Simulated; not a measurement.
Cu(C2H4)(CN) (C3H4CuN). Charge 0, multiplicity 1. Geometry relaxed at r2SCAN-D4/def2-SVP.

```xyz
9

Cu   -0.598   -0.441    0.244
C     0.744    1.101    0.156
C     1.001    0.206   -0.853
H     0.131    1.993   -0.016
H     1.284    1.054    1.110
H     1.754   -0.583   -0.737
H     0.601    0.356   -1.863
C    -2.013   -1.507    0.804
N    -2.903   -2.180    1.155
```

Problem. Estimate the harmonic wavenumbers at RKS r2SCAN-D4/def2-SVP (unscaled). Is this a minimum?

Solution. 60, 90, 267, 295, 343, 351, 434, 467, 804, 930, 952, 1004, 1204, 1306, 1427, 1585, 2254, 3114, 3122, 3215, 3233 cm⁻¹. Yes, no mode is imaginary beyond noise. Zero-point energy 158.2 kJ/mol. Run time 60 s (4 threads of Arm Neoverse V2 on a shared host).
